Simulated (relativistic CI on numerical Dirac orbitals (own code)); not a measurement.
**Hyperfine structure of Pa20+, mass number 231**

Computed by Dirac-Coulomb-Breit CI, KLI orbitals optimised for each configuration, a model potential for QED, unscaled Slater integrals (own radial code, finite nucleus).

Configurations in the expansion (outside the closed core [Kr] 4d10 4f14): 5s2 5p6 5d3, 5s2 5p6 5d2 5f, 5s2 5p5 5d4, 5s2 5p6 5d2 6s, 5s2 5p6 5d2 5g, 5s 5p6 5d4, 5s2 5p6 5d2 6p, 5s2 5p6 5d 5f 6s, 5s2 5p6 5d 6s 6p, 5s2 5p6 5d2 6d, 5s2 5p6 5d 5f2, 5s2 5p6 5f3, 5s2 5p6 5f2 6s, 5s2 5p6 5f2 5g, 5s2 5p6 5f2 6p, 5s2 5p6 5d 6s2, 5s2 5p6 5f 6s2, 5s2 5p6 5g 6s2, 5s2 5p6 6s2 6p, 5s2 5p6 5d 5g2, 5s2 5p6 5f 5g2, 5s2 5p6 5g2 6s, 5s2 5p6 5g3, 5s2 5p6 5g2 6p, 5p6 5d5, 5p5 5d6, 5s2 5p6 5d 5f 6p, 5s2 5p6 5f 6s 6p, 5s2 5p6 5f 5g 6p, 5s2 5p6 5f 6p2. Double excitations out of closed p, d and f shells are left out; levels of such configurations are missing from the list, as are those of other unlisted configurations, and high levels can miss mixing partners. These lack a partner that the ground configuration has and come out too high: 5s2 5p6 5d2 6d.

Nuclear spin I = 3/2, μ = 1.99 μN, Q = -1.72 b (tables of Stone and Pyykkö). The electronic factors are computed for point nuclear moments, without core polarisation or the Bohr-Weisskopf and QED corrections.

```json
{"Level": "5s2 5p6 5d3 4F_3/2", "E (cm⁻¹)": "0.0", "A (MHz)": "15600", "B (MHz)": "12800"}
{"Level": "5s2 5p6 5d3 4F_5/2", "E (cm⁻¹)": "61898.4", "A (MHz)": "8765", "B (MHz)": "7280"}
{"Level": "5s2 5p6 5d3 4P_1/2", "E (cm⁻¹)": "81387.4", "A (MHz)": "-6797", "B (MHz)": ""}
{"Level": "5s2 5p6 5d3 4F_7/2", "E (cm⁻¹)": "140963.2", "A (MHz)": "7258", "B (MHz)": "630"}
{"Level": "5s2 5p6 5d3 4F_9/2", "E (cm⁻¹)": "149133.0", "A (MHz)": "7403", "B (MHz)": "-3760"}
{"Level": "5s2 5p6 5d3 2P_1/2", "E (cm⁻¹)": "159812.5", "A (MHz)": "-3171", "B (MHz)": ""}
{"Level": "5s2 5p6 5d3 2H_11/2", "E (cm⁻¹)": "167873.7", "A (MHz)": "8364", "B (MHz)": "-27600"}
```

Levels with J = 0, under 50 % of one LS term, or S terms without an open s electron are left out. Small factors come from cancelling terms and can be off by tens of per cent or more.

At this charge energies of transitions that change n are usually good to better than 1 %, and those within a shell (Δn = 0) to a few per cent. Terms inside the open d or f shell come out 10 to 20 % too wide with unscaled integrals.

Q: Give the hyperfine levels of 5s2 5p6 5d3 4F_3/2 relative to its centre of gravity.

A: With K = F(F + 1) − I(I + 1) − J(J + 1), E = AK/2 + B[¾K(K + 1) − I(I + 1)J(J + 1)]/[2I(2I − 1)J(2J − 1)]: F = 0: -42510, F = 1: -39710, F = 2: -21300, F = 3: 38310 MHz.

LS names give the leading component of a level, which can be under half, so a name can repeat, a term be missing and a line seem to break the LS rules.

Time and hardware: the calculation behind this needed 4.8 s of wall time on one thread of Arm Neoverse N1. The host was shared with other jobs, which can slow a run.
